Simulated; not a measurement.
Method: Dirac Kohn-Sham, BLYP, spin-unpolarised, spherical densities, point nucleus; computed with a radial shooting solver on a logarithmic mesh with Libxc functionals. Each species is in its NIST ground configuration. Rank Cs, Li, K, Fr, Rb by radius at which the density is 0.001 e/bohr^3 (bohr), largest first.

Answer. Fr 4.93, Cs 4.76, Rb 4.54, K 4.40, Li 4.12.

Cost: 10 timed runs behind this took 0.02 to 0.2 s of wall time each (median 0.13 s), on one thread (processor not recorded).
